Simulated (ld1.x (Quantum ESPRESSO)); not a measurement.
**Scattering properties, TM potential for thorium (Th)**

- Element: thorium
- Generator: ld1.x (Quantum ESPRESSO) 7.5
- Type: norm-conserving Troullier–Martins (Kleinman–Bylander form)
- Functional: PBE
- Relativity: scalar-relativistic
- Frozen core: [Xe] 4f14
- Valence charge: 22
- Reference configuration: 5d10 5f0 6s2 6p6 6d2 7s1.75 7p0.25
- Partial waves: 6p (bound): rc 2.00 bohr; 5d (bound): rc 1.50 bohr; 5f (bound, empty): rc 0.96 bohr; 6s (bound): rc 2.35 bohr
- Local potential: the s channel
- Core correction: a·sin(br)/r model core, default radius (core density twice the valence density)

Occupied shells without a wave of their own: 6d, 7p, 7s. They enter only through the test configuration that unscreens the potential, and ld1.x also counts them in the model core charge.

The phase is arctan(r·u′/u) with u = r·R(r), unwrapped; energies in Ry, scanned from -9 to 5 Ry. A pole is an energy at which the radial function vanishes at the test radius. The pseudo phase is shifted by a multiple of π to meet the all-electron one at the reference energy, and phase errors are pseudo minus all-electron; the curves can meet again beyond the range given. Levels narrower than the energy grid can be missing from the lists of poles. n/a: not evaluated, since a narrow level or a reset projector energy made the automatic matching unsafe.

```tsv
channel	radius (bohr)	reference energy (Ry)	poles, all-electron	poles, pseudo	unbroken range about the reference energy with phases within 0.05 rad	phase error 1 Ry above the reference energy (rad)
s	2.54	-3.40	-3.04	-3.03, 2.53	not even at the reference energy	-0.013
p	2.54	-1.74	-0.85	-0.82	not even at the reference energy	+0.004
d	2.54	-6.71	2.11	-6.76, 2.74	n/a	n/a
f	2.54	-0.30	0.06	0.05	not even at the reference energy	-0.021
```

A Bessel basis up to 400 Ry misses an occupied level by 0.04 Ry, so cutoffs and ghosts were not judged. The potential misses its own reference levels by up to 1.7 eV, so it is not fit for use. ld1.x takes every shell without a wave as core, so the model core holds the 6d, 7p, 7s electrons as well and exchange and correlation see them twice. This cancels in the reference configuration, but the file is broken for other ones, and its errors say nothing about a proper core correction.

Phases in the p channel:

```
E (Ry)  all-electron  pseudo
 -9.00         1.425   1.427
 -8.52         1.420   1.421
 -8.04         1.414   1.416
 -7.56         1.408   1.409
 -7.08         1.400   1.402
 -6.60         1.391   1.393
 -6.12         1.381   1.383
 -5.64         1.368   1.371
 -5.16         1.352   1.356
 -4.68         1.331   1.337
 -4.20         1.303   1.310
 -3.72         1.260   1.271
 -3.24         1.184   1.205
 -2.76         1.014   1.068
 -2.28         0.350   0.598
 -1.80        -1.073  -0.903
 -1.32        -1.445  -1.413
 -0.84        -1.572  -1.566
 -0.36        -1.644  -1.647
  0.12        -1.697  -1.710
  0.60        -1.747  -1.772
  1.08        -1.802  -1.851
  1.56        -1.875  -1.978
  2.04        -1.985  -2.257
  2.52        -2.191  -3.066
  3.00        -2.660  -4.032
  3.48        -3.530  -4.377
  3.96        -4.104  -4.519
  4.44        -4.347  -4.598
  4.92        -4.468  -4.649
```

Timing: the calculation behind this took 2.6 s on one thread (processor not recorded).
